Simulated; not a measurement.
Values are calculated unless marked as measured or tabulated.
Species: Pa II. Configuration: [Rn] 5f2 7s2. Level of theory: scalar-relativistic Kohn-Sham, PBE, spin-polarised, spherical densities, finite nucleus; open shells are filled with parallel spins first (spin-orbit coupling, left out, can overturn this in heavy ions); Fermi nuclear charge, rms radius 5.6995 fm; hard spherical wall at 2 bohr (a radial shooting solver on a logarithmic mesh with Libxc functionals).

Unscreened Slater integrals over Kohn-Sham orbitals (hartree). They are taken over the spin-up orbitals. Empty in this configuration: 6d.

F0(7s,7s): 0.73584
F0(7s,5f): 0.76318
G3(7s,5f): 0.10567
F0(7s,6p): 0.71726
G1(7s,6p): 0.090742
F0(7s,6s): 0.72433
G0(7s,6s): 0.067201
F0(7s,6d): 0.72675
G2(7s,6d): 0.12410
F0(5f,5f): 0.80864
F2(5f,5f): 0.45078
F4(5f,5f): 0.31078
F6(5f,5f): 0.23441
F0(5f,6p): 0.74843
F2(5f,6p): 0.38644
G2(5f,6p): 0.22586
G4(5f,6p): 0.19075
F0(5f,6s): 0.75984
G3(5f,6s): 0.26263
F0(5f,6d): 0.75494
F2(5f,6d): 0.36795
F4(5f,6d): 0.23640
G1(5f,6d): 0.14895
G3(5f,6d): 0.15732
G5(5f,6d): 0.13884
F0(6p,6p): 0.71239
F2(6p,6p): 0.39421
F0(6p,6s): 0.71928
G1(6p,6s): 0.47676
F0(6p,6d): 0.71676
F2(6p,6d): 0.37431
G1(6p,6d): 0.44097
G3(6p,6d): 0.28840
F0(6s,6s): 0.72840
F0(6s,6d): 0.72175
G2(6s,6d): 0.28443
F0(6d,6d): 0.72569
F2(6d,6d): 0.36698
F4(6d,6d): 0.25930

Derived for the open shells (J is the average intra-shell exchange parameter used in DFT+U). 5f: F4/F2 = 0.689, F6/F2 = 0.520, J = (286 F2 + 195 F4 + 250 F6)/6435 = 0.03856 hartree.

Cost: the calculation behind this took 0.3 s on one thread (processor not recorded).
